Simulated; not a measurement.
Reaction (cleavage of the Si–Al bond): `[CH3][AlH][SiH2]C` + `C[SeH]` → `C[SiH2][Se]C` + `[CH3][AlH2]`

Gas-phase electronic energies from the program, PBE0-D4/def2-TZVP geometries. CCSD(T)/CBS is the MP2 limit (def2-TZVPP, def2-QZVPP) plus CCSD(T) − MP2 in def2-TZVPP, frozen cores. This one scheme is used for every species. Functionals use def2-TZVPP. HSE06 is defined as in plane-wave codes. For Se outer-core shells are correlated without core-valence functions, which leaves a few kJ/mol of doubt a bond. Scalar relativity is left out up to krypton. Each species was taken in one conformer, which may not be the lowest.

| level | ΔE (kcal/mol) |
| --- | --- |
| HSE06-D4 | -13.7 |
| CAM-B3LYP-D4 | -15.4 |
| B2PLYP | -15.3 |
| r2SCAN0 | -15.2 |
| HSE06 | -13.1 |
| MP2/def2-SVP | -16.1 |
| CCSD(T)/def2-SVP | -13.3 |
| MP2/def2-TZVPP | -17.7 |

(1) What does CCSD(T)/CBS give? (Estimate.)

Largest T1 diagnostic among the species: 0.011.

Answers

(1) The calculation gave: -16.0 kcal/mol. The listed levels differ from it by 2.3, 0.6, 0.7, 0.8, 2.9, -0.1, 2.7, -1.7 kcal/mol.

At CCSD(T), def2-SVP lies +2.6 kcal/mol from the extrapolated value and def2-TZVPP +1.3 kcal/mol. Leaving LDA and LC-ωPBE aside and taking each functional with its dispersion term where it has one, the values, not all of them listed here, spread over 3.7 kcal/mol, from ωB97M-V to PBE-D4. LDA lies −0.7 kcal/mol from PBE without D4.

CCSD(T)/CBS has its own doubt, a few kJ/mol and more with outer-core shells, so smaller differences from it don't rank the levels.

Wall-clock times of runs on species here (6 to 13 atoms): PBE-D4/def2-TZVPP single point (4 runs), 1.3 to 2.5 s each on 2 to 4 threads; CCSD(T)/def2-SVP single point (4 runs), 0.55 to 4.1 s each on 2 to 4 threads; PBE0-D4/def2-TZVP relaxation (4 runs), 4.3 to 18 s each on 2 to 4 threads; CCSD(T)/def2-QZVPP single point, 6.2 min on 2 threads. The processor was Arm Neoverse V1 (where recorded). Some hosts were shared, so the times are rough. The program was a development build.
